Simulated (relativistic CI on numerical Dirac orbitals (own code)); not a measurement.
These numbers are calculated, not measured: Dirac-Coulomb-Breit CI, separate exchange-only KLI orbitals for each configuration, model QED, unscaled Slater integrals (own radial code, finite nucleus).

The strongest absorption lines from the ground level of an ion, among the configurations computed and to levels below about 33300 eV (vacuum wavelength in Å, gf): 0.4664 (0.81), 0.4666 (1.3), 0.4667 (1.8), 0.4782 (0.73), 0.6319 (4), 0.6326 (1.3), 1.5032 (0.67), 1.5300 (0.66).

Q: Which ion is it?
A. Rf XCIX
B. Ra LXXXI
C. Cn CV
D. Rf XCVII

A: D. Rf XCVII has 8 electrons and the ground level 2s²2p⁴ ³P2; the strongest line goes to 2s²2p³3d ³D°3. The pattern of lines fixes the number of electrons, and along that sequence the line energies rise steadily with the charge (about as its square where n changes within one kind of shell, about linearly where n is kept but much faster in heavy ions where fine structure, which grows about as Z⁴, sets the gap, and irregularly where shells cross), which fixes Z. Configurations outside the model, such as inner-shell arrays, can give stronger lines. At this charge energies of transitions that change n are usually good to better than 1 %, and those within a shell (Δn = 0) to a few per cent.

LS names give the leading component of a level, which can be under half, so a name can repeat, a term be missing and a line seem to break the LS rules.

The run behind this took 0.83 s (wall time) on one thread (processor not recorded).
